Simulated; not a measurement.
Mean bond length (Å) of eight silicon and germanium compounds: PBE-D3(BJ) beside PBE0-D3(BJ), computed with an electronic-structure code for isolated molecules in the bases named; differences from unrounded values. The eight are the first of their class met in an unordered collection, after screening for sound electronic states; none was chosen by its value. Each level has its own optimised geometry.

```json
[
 {"molecule": "C₃H₈O₂Si, SMILES C=C[Si@@H](O)OC", "basis": "def2-SVP", "PBE0-D3(BJ)": "1.306"},
 {"molecule": "C4H7FSi, SMILES [C@@]1(F)(CC=C1)[SiH3]", "basis": "def2-SVP", "PBE0-D3(BJ)": "1.391"},
 {"molecule": "C3H10O2Si, SMILES CCO[Si@@H](C)O", "basis": "def2-SVP", "PBE0-D3(BJ)": "1.292"},
 {"molecule": "CH6F2Si3, SMILES F[Si@@H]1C[Si@H](F)[SiH2]1", "basis": "def2-SVP", "PBE0-D3(BJ)": "1.662"},
 {"molecule": "CH6FNOSi2, SMILES [SiH2]1N[Si@H](F)OC1", "basis": "def2-SVP", "PBE0-D3(BJ)": "1.481"},
 {"molecule": "GeH₇NSi, SMILES [SiH2](N)[GeH3]", "basis": "def2-SVP", "PBE0-D3(BJ)": "1.532"},
 {"molecule": "FH6N3Si, SMILES N[Si](N)(N)F", "basis": "def2-SVP", "PBE0-D3(BJ)": "1.285"},
 {"molecule": "1-hydroxysiletane (C3H8OSi), SMILES O[SiH]1CCC1", "basis": "def2-SVP", "PBE0-D3(BJ)": "1.354"}
]
```

Problem. Estimate the PBE-D3(BJ) values and say how PBE-D3(BJ) differs from PBE0-D3(BJ) over the set. (Estimate from the structure and the level; the computed values follow.)

Solution. 
```json
[
 {"molecule": "C₃H₈O₂Si, SMILES C=C[Si@@H](O)OC", "PBE-D3(BJ)": "1.317", "difference": "0.011"},
 {"molecule": "C4H7FSi, SMILES [C@@]1(F)(CC=C1)[SiH3]", "PBE-D3(BJ)": "1.401", "difference": "0.010"},
 {"molecule": "C3H10O2Si, SMILES CCO[Si@@H](C)O", "PBE-D3(BJ)": "1.302", "difference": "0.011"},
 {"molecule": "CH6F2Si3, SMILES F[Si@@H]1C[Si@H](F)[SiH2]1", "PBE-D3(BJ)": "1.674", "difference": "0.012"},
 {"molecule": "CH6FNOSi2, SMILES [SiH2]1N[Si@H](F)OC1", "PBE-D3(BJ)": "1.493", "difference": "0.012"},
 {"molecule": "GeH₇NSi, SMILES [SiH2](N)[GeH3]", "PBE-D3(BJ)": "1.543", "difference": "0.012"},
 {"molecule": "FH6N3Si, SMILES N[Si](N)(N)F", "PBE-D3(BJ)": "1.296", "difference": "0.012"},
 {"molecule": "1-hydroxysiletane (C3H8OSi), SMILES O[SiH]1CCC1", "PBE-D3(BJ)": "1.365", "difference": "0.011"}
]
```
PBE-D3(BJ) lies below PBE0-D3(BJ) in 0 and above it in 8 of the eight; the mean signed difference is 0.011 and the largest 0.012 Å.
